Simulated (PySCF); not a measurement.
All values below come from TPSSh-D3(BJ)/def2-TZVP in PySCF. All species are isolated molecules in the gas phase. One relaxed conformer stands for a flexible species; it need not be the lowest. Delta-SCF ions had no search for a lower state. Excitations are Tamm–Dancoff values on a coarser integration grid. The basis has no diffuse functions, so Rydberg states are missing or too high.

Reference species (SMILES): `[SiH3]CC[SiH3]` (Si–C–C–Si torsion 180°) (neutral, multiplicity 1).

HOMO: -7.38 eV
vertical ionisation energy (Delta-SCF): 9.74 eV
HOMO–LUMO gap: 7.53 eV
T1 excitation (TDA): 6.75 eV

After one change: the HOMO falls by 0.03 eV; the vertical ionisation energy (Delta-SCF) goes up by 0.03 eV; the HOMO–LUMO gap decreases by 0.26 eV; the T1 excitation (TDA) drops by 0.72 eV.

Q: Which change was made? The new species is one of these.
A) `C[SiH2][SiH2]C` (C–Si–Si–C torsion 180°)
B) `C[SiH2]C[SiH3]` (C–Si–C–Si torsion 59°)
C) `CC[SiH2][SiH3]` (C–C–Si–Si torsion 60°)
D) `CC([SiH3])[SiH3]`

A: C, `CC[SiH2][SiH3]` (C–C–Si–Si torsion 60°)
